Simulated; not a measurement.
Fractional charge and spin in the 7s shell of rutherfordium: the spin-up occupation runs from 0 to 1 and the spin-down occupation from 0 to 1; the fullest corner is Rf+, [Rn] 5f14 6d(up 0.5, down 0.5) 7s(up 1, down 1). Method: scalar-relativistic Kohn-Sham, BLYP, spin-polarised, spherical densities, finite nucleus; Fermi nuclear charge, rms radius of each element as measured or else 0.836 A^(1/3) + 0.57 fm; computed with a radial shooting solver on a logarithmic mesh with Libxc functionals. Energy (eV) minus the two flat planes that join the four corners (they meet along the diagonal where the two added fractions sum to one electron); zero is where a piecewise linear energy would lie.

down \ up       0    0.25     0.5    0.75       1
0           0.000  -0.696  -0.924  -0.690   0.000
0.25       -0.696  -0.881  -0.607   0.120  -0.644
0.5        -0.924  -0.607   0.161  -0.564  -0.852
0.75       -0.690   0.120  -0.564  -0.814  -0.635
1           0.000  -0.644  -0.852  -0.635   0.000

Corners above the fullest one (they belong to Rf2+ and the next ion): (up 1, down 0) 15.768 eV, (up 0, down 1) 15.768 eV, (up 0, down 0) 39.288 eV. With half an added electron in each spin the energy lies 0.161 eV from the planes, and with half an added electron in spin up alone -0.924 eV. The planes are only a guide here: the flat-plane condition holds for ground states with one frontier orbital, while this shell lies below other occupied shells, so the corners above the fullest one are inner-hole states and not the ground states of those ions.

Timing: 15 timed runs behind this needed 0.47 to 0.5 s of wall time each (median 0.48 s), on one thread (processor not recorded).
